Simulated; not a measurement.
The numbers below are computed, except where a source is named.
Problem. These are the eigenvalues of the occupied orbitals of an atom or ion with whole-number occupations (hartree). Level of theory: Dirac Kohn-Sham, HCTH/407, spin-unpolarised, spherical densities, point nucleus (a radial shooting solver on a logarithmic mesh with Libxc functionals).

| orbital | eigenvalue |
|---|---|
| 1s1/2 | -3518.250 |
| 2s1/2 | -637.6941 |
| 2p1/2 | -613.3085 |
| 2p3/2 | -517.7490 |
| 3s1/2 | -155.6766 |
| 3p1/2 | -144.6350 |
| 3p3/2 | -123.0780 |
| 3d3/2 | -105.1277 |
| 3d5/2 | -100.5880 |
| 4s1/2 | -36.70919 |
| 4p1/2 | -31.86302 |
| 4p3/2 | -26.46851 |
| 4d3/2 | -18.61764 |
| 4d5/2 | -17.60981 |
| 4f5/2 | -7.35786 |
| 4f7/2 | -7.11729 |
| 5s1/2 | -6.87306 |
| 5p1/2 | -5.13804 |
| 5p3/2 | -4.03415 |
| 5d3/2 | -1.56572 |
| 5d5/2 | -1.41987 |
| 6s1/2 | -0.71678 |
| 6p1/2 | -0.33168 |
| 6p3/2 | -0.22045 |

Which element is it, and in what charge state? The configuration may be excited. Open shells, if any, are shared by 2j + 1.

Solution. Z = 85, astatine, charge 0: At in [Hg] 6p5. The list shows which subshells hold electrons but not how many an open one holds; the 1s level, -3518.2 hartree, gives Z - s = 83.9 by -(Z - s)^2/2, which with screening and relativity narrows Z to a few neighbours, and the depths of the outer levels then fix element, charge and occupations together.

The run behind this needed 0.3 s on one thread (processor not recorded).
